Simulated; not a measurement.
One change: `CNB(C)C` becomes `CB(C)CO`.

PBE0-D4/def2-TZVP geometries, multiplicity 1. Each molecule was computed in one conformer, which needn't be the lowest.

```tsv
property	`CNB(C)C`
HOMO–LUMO gap (B3LYP/def2-TZVPP) / eV	7.71
size of the dipole moment (B3LYP/def2-TZVPP) / D	1.34
HOMO energy (PBE0/def2-TZVPP) / eV	-7.36
size of the dipole moment (ωB97M-V/def2-TZVPP) / D	1.32
size of the dipole moment (PBE/def2-TZVPP) / D	1.37
HOMO–LUMO gap (PBE/def2-TZVPP) / eV	6.20
```

(1) What does the change do to each property? (An estimate is asked.)

Answers

(1) The calculation gave: 
| property | `CB(C)CO` | shift |
| --- | --- | --- |
| HOMO–LUMO gap (B3LYP/def2-TZVPP) / eV | 6.67 | -1.04 |
| size of the dipole moment (B3LYP/def2-TZVPP) / D | 1.89 | 0.55 |
| HOMO energy (PBE0/def2-TZVPP) / eV | -7.53 | -0.17 |
| size of the dipole moment (ωB97M-V/def2-TZVPP) / D | 1.90 | 0.58 |
| size of the dipole moment (PBE/def2-TZVPP) / D | 1.79 | 0.42 |
| HOMO–LUMO gap (PBE/def2-TZVPP) / eV | 4.50 | -1.70 |

With PBE0 the HOMO falls by 0.17 eV and the LUMO falls by 1.28 eV, so the gap narrows by about 1.11 eV. PBE moves the HOMO by 0.15 eV and ωB97M-V by -0.24 eV. Dipoles are sizes alone; their direction can turn.

B3LYP here is the variant with VWN-RPA as its local correlation; programs differ in this.

Positive LUMOs are unbound, so they and the gaps depend on the basis.

Wall times of runs on species here (14 to 15 atoms): PBE0-D4/def2-TZVPP single point (2 runs), 3.4 to 4.8 s each; B97M-V/def2-TZVPP single point, 11 s; wB97M-V/def2-TZVPP single point (2 runs), 14 to 20 s each; PBE0-D4/def2-TZVP relaxation (2 runs), 21 s to 1.7 min each; PBE0-D4/def2-TZVP vibrational analysis, 3.6 min. They ran on 4 threads of Arm Neoverse N1 or Arm Neoverse V2. The hosts were shared, so the times are rough. The program was a development build.
